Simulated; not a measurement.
Trial structure: C2H10OSi2 (intended: SMILES OCC([SiH3])[SiH3]), force-field geometry of the drawing.

```xyz
15

O      1.5015    -1.0816     1.4534
C      0.3596    -0.2870     1.2842
C     -0.1770    -0.4374    -0.1420
Si     1.0446     0.2202    -1.4070
Si    -1.7945     0.4905    -0.3369
H      1.8076    -0.9293     2.3851
H      0.6065     0.7797     1.4900
H     -0.4202    -0.6157     2.0079
H     -0.3658    -1.5108    -0.3556
H      1.2983     1.6460    -1.1512
H      0.4891     0.0553    -2.7586
H      2.3071    -0.5268    -1.3077
H     -2.7793    -0.0370     0.6190
H     -1.5760     1.9209    -0.0748
H     -2.3016     0.3133    -1.7057
```
Charge 0, spin multiplicity 1.

The numbers are results of PBE0/def2-TZVP, restricted, not measurements.

After 12 energy evaluations the energy has fallen by 11.15 kJ/mol and the intended bonds are there. The end point (C1): minimum.

Final geometry:
Bonds (Å): O1–C2 1.417, O1–H6 0.960, C2–C3 1.518, C2–H7 1.100, C2–H8 1.099, C3–Si4 1.889, C3–Si5 1.879, C3–H9 1.098, Si4–H10 1.488, Si4–H11 1.491, Si4–H12 1.483, Si5–H13 1.490, Si5–H14 1.489, Si5–H15 1.485; angles (°): C2–O1–H6 109.0, O1–C2–C3 108.2, O1–C2–H7 110.3, O1–C2–H8 110.5, C3–C2–H7 109.8, C3–C2–H8 110.5, H7–C2–H8 107.6, C2–C3–Si4 110.7, C2–C3–Si5 112.3, C2–C3–H9 109.1, Si4–C3–Si5 110.7, Si4–C3–H9 107.1, Si5–C3–H9 106.7, C3–Si4–H10 109.1, C3–Si4–H11 109.0, C3–Si4–H12 113.0, H10–Si4–H11 108.0, H10–Si4–H12 109.8, H11–Si4–H12 107.8, C3–Si5–H13 110.7, C3–Si5–H14 110.4, C3–Si5–H15 110.0, H13–Si5–H14 108.0, H13–Si5–H15 108.8, H14–Si5–H15 108.9.

Bonds are judged by distance (1.2 times the sum of covalent radii, 1.32 for bridging hydrogen, 1.5 where pieces are held stiffly; atoms across a flat four-ring of two O, N, S or halogen bridges, and doubly bridged s-block atoms, are not joined).
